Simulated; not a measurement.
The numbers below are computed, except where a source is named.
Task: These are the eigenvalues of the occupied orbitals of an atom or ion with whole-number occupations (eV). Level of theory: non-relativistic Kohn-Sham, LB94 model potential, spin-polarised, spherical densities, point nucleus (a radial shooting solver on a logarithmic mesh with Libxc functionals).

| orbital | eigenvalue |
|---|---|
| 1s down | -91952.36 |
| 1s up | -91952.35 |
| 2s up | -15933.21 |
| 2s down | -15933.12 |
| 2p up | -15402.36 |
| 2p down | -15402.31 |
| 3s up | -4071.196 |
| 3s down | -4071.163 |
| 3p up | -3812.181 |
| 3p down | -3812.125 |
| 3d up | -3326.656 |
| 3d down | -3326.536 |
| 4s up | -1114.026 |
| 4s down | -1113.927 |
| 4p up | -996.3634 |
| 4p down | -996.2655 |
| 4d up | -777.4104 |
| 4d down | -777.3182 |
| 4f up | -476.3738 |
| 4f down | -476.3095 |
| 5s up | -354.9768 |
| 5s down | -354.6662 |
| 5p up | -310.9561 |
| 5p down | -310.5940 |
| 5d up | -234.7688 |
| 5d down | -234.3193 |

Which element is it, and in what charge state? The configuration may be excited. Open shells, if any, are filled with parallel spins first.

Result: Z = 88, radium, charge +11: Ra11+ in [Xe] 4f14 5d9. The list shows which subshells hold electrons but not how many an open one holds; the 1s level, -3379.2 hartree, gives Z - s = 82.2 by -(Z - s)^2/2, which with screening narrows Z to a few neighbours, and the depths of the outer levels then fix element, charge and occupations together.

Cost: the calculation behind this needed 0.38 s of wall time on one thread (processor not recorded).
